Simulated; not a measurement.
`C/N=C\[Se]C` + HBr → `C/N=C\Br` + `C[SeH]`  (substitution at a C–Se bond)

Gas-phase electronic energies from the program, PBE0-D4/def2-TZVP geometries. CBS: MP2 limit from def2 TZ/QZ plus the TZ coupled-cluster correction, frozen cores. Double bonds are as drawn, so ΔE can hold a change between cis and trans. For Br, Se outer-core shells are correlated without core-valence functions, which leaves a few kJ/mol of doubt a bond. Scalar relativity is left out up to krypton. Each species was taken in one conformer, which may not be the lowest.

| species | MP2/def2-QZVPP energy (Eh) |
| --- | --- |
| `C/N=C\[Se]C` | -2573.40255 |
| HBr | -2573.65765 |
| `C/N=C\Br` | -2706.17753 |
| `C[SeH]` | -2440.87601 |

Q: Work out ΔE.

A: ΔE = (-2706.17753) + (-2440.87601) − (-2573.40255) − (-2573.65765) = 0.00666 Eh = +4.2 kcal/mol. CCSD(T)/CBS gives +3.6 kcal/mol.

Largest T1 diagnostic among the species: 0.012.

In def2-TZVPP, CCSD(T) changes the Hartree–Fock value by +2.6 kcal/mol (the triples alone add +0.3 kcal/mol) and MP2 changes it by +3.1 kcal/mol. The D4 term adds +1.3 kcal/mol with B3LYP and +0.7 kcal/mol with PBE0; it sums over pairs of atoms, weighted by their polarisabilities, and B3LYP, whose exchange is more repulsive, gets the larger term.

B3LYP here is the variant with VWN-RPA as its local correlation; programs differ in this.

Wall times of runs on species here (2 to 12 atoms): PBE0-D4/def2-TZVPP single point (4 runs), 0.5 to 3 s each; PBE0-D4/def2-TZVP relaxation (4 runs), 2.5 to 37 s each. They ran on 2 to 4 threads of AMD EPYC 7R13 or AMD EPYC 9R45 (where recorded). Some hosts were shared, so the times are rough. The program was a development build.
